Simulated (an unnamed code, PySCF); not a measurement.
Reaction R1 → P1, each structure at its B3LYP-D3(BJ)/def2-TZVP stationary point, reached from a drawn start; harmonic modes at that level show minima.
R1, H2O3S (SMILES O.O=[S+][O-]) (charge 0, multiplicity 1):
| atom | x (Å) | y (Å) | z (Å) |
|---|---|---|---|
| O | 1.2346 | -1.4234 | 0.4828 |
| S | 0.0000 | -1.4502 | -0.2596 |
| O | -1.2344 | -1.4233 | 0.4833 |
| O | -0.0001 | 1.2409 | -0.5727 |
| H | 0.7693 | 1.5281 | -0.0671 |
| H | -0.7693 | 1.5278 | -0.0666 |
P1, H2O3S (SMILES O=S(O)O) (charge 0, multiplicity 1):
```xyz
6

O      0.85067    -0.19202     1.22722
S      0.81379    -0.05445    -0.22279
O     -0.24983    -1.17541    -0.74644
O     -0.01988     1.31712    -0.51578
H     -0.83342    -1.42220    -0.00757
H     -0.56133     1.52705     0.26536
```

P less R. No zero-point or thermal terms. One arrangement of each flexible species, with no search for the lowest. No counterpoise correction.

Correlated levels freeze the cores. CBS: X⁻³ extrapolation of the correlation energy, Hartree–Fock from the larger set.

Programs: unnamed code (Gaussian basis) for Hartree–Fock, density functionals and correlated methods; PySCF for the D3/D4 terms. No computed number here is a measurement.

Task: What is the computed reaction energy (revPBE-D4/def2-TZVPPD)?

Result: 6.4 kcal/mol

Task: Estimate the reaction energy that wB97M-V/def2-TZVPPD returns for this input.

Result: 3.7 kcal/mol

Task: What is the computed reaction energy (MP2/CBS(aug-cc-pV(T+d)Z, aug-cc-pV(Q+d)Z) + ΔCCSD(T)/aug-cc-pV(T+d)Z)?

Result: 6.0 kcal/mol

The unnamed code is a program for electronic structure.
